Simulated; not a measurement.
A geometry optimisation of C2H8BMgS+ with PBE0-D3(BJ)/def2-SVP

The starting geometry of this gas-phase singlet was optimised with GFN2-xTB.

```yaml
atoms:
  - { symbol: C, position_ang: [-1.3218, 2.1096, 1.6313] }
  - { symbol: C, position_ang: [0.2620, 1.6639, -0.5693] }
  - { symbol: B, position_ang: [-0.2119, 1.2828, 0.8781] }
  - { symbol: Mg, position_ang: [-1.9246, -0.2627, 0.5933] }
  - { symbol: S, position_ang: [0.3362, -0.2306, 1.6794] }
  - { symbol: H, position_ang: [-2.1118, 2.4756, 0.9514] }
  - { symbol: H, position_ang: [-0.8910, 3.0177, 2.0646] }
  - { symbol: H, position_ang: [-1.7841, 1.5723, 2.4794] }
  - { symbol: H, position_ang: [1.1785, 1.1700, -0.8993] }
  - { symbol: H, position_ang: [0.4193, 2.7380, -0.6865] }
  - { symbol: H, position_ang: [-0.5325, 1.4078, -1.2983] }
  - { symbol: H, position_ang: [1.2252, -0.6592, 0.7743] }
  - { symbol: H, position_ang: [-3.2809, -0.7103, 0.0221] }
```

Predict what it relaxes into with PBE0-D3(BJ)/def2-SVP.

A bond breaks, giving a structure given below by its coordinates. Contacts that open: B3–Mg4 (2.32 → 3.61 Å).

The energy falls by 0.60 eV over 21 steps:

```csv
step,E − E(last) (eV)
1,0.596
3,0.224
5,0.119
8,0.034
10,0.012
12,0.003
14,0.001
17,0.000
19,0.000
21,0.000
```

Final geometry (Å):

```yaml
atoms:
  - { symbol: C, position_ang: [-1.2980, 2.3907, 1.4228] }
  - { symbol: C, position_ang: [0.6491, 1.9726, -0.5088] }
  - { symbol: B, position_ang: [-0.2713, 1.5235, 0.6499] }
  - { symbol: Mg, position_ang: [-2.3611, -1.3878, 1.0998] }
  - { symbol: S, position_ang: [-0.1321, -0.2601, 1.2578] }
  - { symbol: H, position_ang: [-1.8420, 3.0555, 0.7317] }
  - { symbol: H, position_ang: [-0.7061, 3.0723, 2.0647] }
  - { symbol: H, position_ang: [-2.0175, 1.8815, 2.0808] }
  - { symbol: H, position_ang: [1.5978, 1.4261, -0.6071] }
  - { symbol: H, position_ang: [0.8540, 3.0529, -0.4618] }
  - { symbol: H, position_ang: [0.0864, 1.8128, -1.4503] }
  - { symbol: H, position_ang: [0.6595, -0.8526, 0.3318] }
  - { symbol: H, position_ang: [-3.8562, -2.1124, 1.0092] }
```

Frequencies at the end are all real (lowest 51 cm⁻¹). Run with an electronic-structure code, 51 s on 2 threads of Arm Neoverse V2 (shared host).
